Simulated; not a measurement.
Trial structure: [H9Si4]+, multiplicity 1.

```xyz
13

Si     2.9692     1.2268     0.3984
Si     0.7347     0.9379    -0.4009
Si    -0.4645    -1.0560     0.1911
Si    -2.7519    -0.9466    -0.1795
H      3.8767     0.1205     0.6377
H      3.7551     2.3801     0.7969
H      0.1569     2.1667     0.1020
H      1.0104     1.1776    -1.7885
H      0.3018    -2.1142    -0.5737
H     -0.0022    -1.2469     1.5797
H     -3.4103    -0.8560     1.1311
H     -2.9942     0.3416    -0.9307
H     -3.1817    -2.1315    -0.9637
```
Charge +1, spin multiplicity 1.

**Question.** Where does a relaxation with PBE0/def2-TZVP, unrestricted as run take it?

**Answer.** After 36 energy evaluations the energy has fallen by 113.6 kJ/mol and it rearranges. Against the intended bonding: Newly counted as bonds: Si1–H10 (4.04 → 1.67 Å). The end point (C1): minimum.

Final geometry:
```xyz
13

Si     1.8362     0.4592     0.8238
Si     0.8661     1.5460    -0.9771
Si    -0.1357    -0.5397    -0.6689
Si    -2.2718    -0.9310     0.2591
H      3.0833    -0.3160     0.6669
H      1.4398     0.8112     2.2029
H      0.0365     2.7041    -0.5945
H      1.7210     1.6495    -2.1743
H      0.5453    -1.5904    -1.4651
H      0.7822    -0.8369     0.7087
H     -2.4658     0.1378     1.2645
H     -3.1922    -0.8064    -0.8935
H     -2.2448    -2.2875     0.8473
```

No other multiplicity that converged ends lower. At the end point <S²> = 0.00. Bonds are judged by distance (1.2 times the sum of covalent radii, 1.32 for bridging hydrogen, 1.5 where pieces are held stiffly; atoms across a flat four-ring of two O, N, S or halogen bridges, and doubly bridged s-block atoms, are not joined).
